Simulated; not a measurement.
**Ligand exchange: SnH(NH2)3 + C4H9NO → Sn(NH2)4 + C4H8O**

Species: SnH(NH2)3, singlet; C4H9NO (isobutyramide) `CC(C)C(N)=O`, singlet; Sn(NH2)4, singlet; C4H8O (isobutyraldehyde) `CC(C)C=O`, singlet. The partners trade H for NH2: Sn–H and C–NH2 bonds give way to Sn–NH2 and C–H.

Shapes, held fixed at every level: PBE0-D4/def2-TZVP. Flexible molecules stand in one conformer, not always the lowest. Programs: an electronic-structure code. The zero-point and thermal change to 298 K, harmonic and unscaled (PBE0-D4/def2-TZVP), is +3.1 kJ/mol.

| level | kind | ΔH(298 K) (kJ/mol) | less CCSD(T)/def2-TZVPP |
| --- | --- | --- | --- |
| HF/def2-TZVPP | Hartree–Fock | +27.1 | +9.9 |
| r2SCAN-D4/def2-TZVPP | meta-GGA | +34.6 | +17.4 |
| wB97M-V/def2-TZVPP | range-separated hybrid | +28.5 | +11.3 |
| B2PLYP/def2-TZVPP | double hybrid | +23.5 | +6.3 |
| MP2/def2-SVP | perturbation theory | +38.2 | +21.0 |
| MP2/def2-TZVPP | perturbation theory | +16.2 | -1.0 |
| CCSD(T)/def2-TZVPP | coupled cluster or CI | +17.2 | 0.0 |

The highest level, CCSD(T)/def2-TZVPP, gives ΔH(298 K) = +17.2 kJ/mol; the levels span +16.2 to +38.2. The column of differences is taken from that level and isn't an error. No measured value is set beside it here. For atoms past krypton def2 sets carry core potentials with scalar relativity. Outer-core shells of Sn are correlated, in sets that cover them unevenly.

Time and hardware: 24 timed runs behind this (inputs of 11 to 15 atoms) took 2.5 s to 3.4 min of wall time each (median 7 s), on 2 to 4 threads of various AMD EPYC and Intel Xeon processors, plus one NVIDIA H100 GPU for 12 of the runs. The hosts and some GPUs were shared, and the program was a development build.
